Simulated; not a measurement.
Exchange energies: the exact (Fock) value of the Kohn-Sham orbitals and density-functional approximations, as 100 (|E| - |E exact|)/|E exact|, negative where the magnitude is too small. Species: Bi4+ [Xe] 4f14 5d10 6s1; Pb4+ [Xe] 4f14 5d10; Rb4+ [Ar] 3d10 4s2 4p3; Pd [Kr] 4d10; F2+ [He] 2s2 2p3. Calculated with a radial shooting solver on a logarithmic mesh with Libxc functionals: non-relativistic Kohn-Sham, PBE, spin-polarised, spherical densities, point nucleus. Every spin shell is full or empty, so the densities are truly spherical. Functionals are evaluated on that one density, not self-consistently.

functional,Bi4+,Pb4+,Rb4+,Pd,F2+
exact (hartree),-365.116,-358.191,-96.4884,-138.957,-9.18532
LDA,-3.77,-3.80,-5.52,-4.95,-10.26
B88,+0.04,+0.03,+0.07,+0.09,-0.18
PBE,-0.37,-0.37,-0.41,-0.36,-0.85
RPBE,-0.25,-0.25,-0.15,-0.16,+0.16
SOGGA,-1.81,-1.82,-2.53,-2.28,-4.49
B86b,-0.03,-0.03,+0.06,+0.07,-0.12
G96,+0.44,+0.44,+0.34,+0.40,-0.10
EV93,-0.54,-0.54,+0.01,-0.18,+2.62
r2SCAN,-0.20,-0.20,-0.03,-0.04,-0.10
Tao-Mo,-0.86,-0.86,-0.68,-0.73,+0.14
MVS,+0.07,+0.07,+0.04,+0.11,-0.30

Run times: 5 timed runs behind this took 0.14 to 0.42 s of wall time each (median 0.31 s), on one thread (processor not recorded).
